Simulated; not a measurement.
The numbers below are computed, except where a source is named.
Ga3+, 28 electrons, occupied as [Ne] 3s1.75 3p6 3d10 4f0.25 (fractional occupations, a model configuration). Level of theory: scalar-relativistic Kohn-Sham, SCAN, spin-polarised, spherical densities, finite nucleus; open shells are filled with parallel spins first; meta-GGA in the generalised Kohn-Sham scheme; Fermi nuclear charge, rms radius 3.9973 fm (a radial shooting solver on a logarithmic mesh with Libxc functionals).

Local quantities along the radius. ELF = 1/(1 + alpha^2) is the electron localisation function; alpha = (tau - tau_W)/tau_unif compares the Pauli kinetic energy density with that of the uniform gas (summed over spins). tau is taken from the large components.

```
   r/bohr * ELF (the largest magnitude, 1, reaches the edge; | marks zero)
 0.002911 |                                                      *
 0.003362 |                                                      *
 0.003914 |                                                      *
 0.004521 |                                                      *
 0.005221 |                                                      *
 0.006078 |                                                      *
 0.007019 |                                                      *
 0.008106 |                                                      *
 0.009362 |                                                      *
   0.0109 |                                                      *
  0.01259 |                                                      *
  0.01454 |                                                      *
  0.01692 |                                                      *
  0.01954 |                                                      *
  0.02257 |                                                      *
  0.02607 |                                                     *
  0.03035 |                                                    *
  0.03505 |                                                  *
  0.04047 |                                              *
  0.04712 |                                       *
  0.05441 |                            *
  0.06284 |                   *
  0.07258 |               *
  0.08449 |                *
  0.09758 |                      *
   0.1127 |                              *
   0.1312 |                                      *
   0.1515 |                                          *
    0.175 |                                           *
   0.2021 |                                        *
   0.2352 |                               *
   0.2717 |                  *
   0.3138 |            *
   0.3653 |              *
   0.4218 |                       *
   0.4872 |                                  *
   0.5626 |                                        *
    0.655 |                                         *
   0.7564 |                                        *
   0.8736 |                                    *
    1.017 |                            *
    1.175 |                   *
    1.356 |           *
    1.567 |     *
    1.824 | *
    2.106 |*
    2.432 *
    2.832 *
     3.27 *
    3.777 *
    4.362 *
    5.078 *
    5.864 *
    6.773 *
    7.884 *
    9.106 *
    10.52 *
    12.14 *
```

On this mesh the ELF has minima near r = 0.073, 0.31 bohr, which separate the shells, and maxima near 0.17 (0.80), 0.66 (0.76).

Run time: the calculation behind this took 0.18 s of wall time on one thread (processor not recorded).
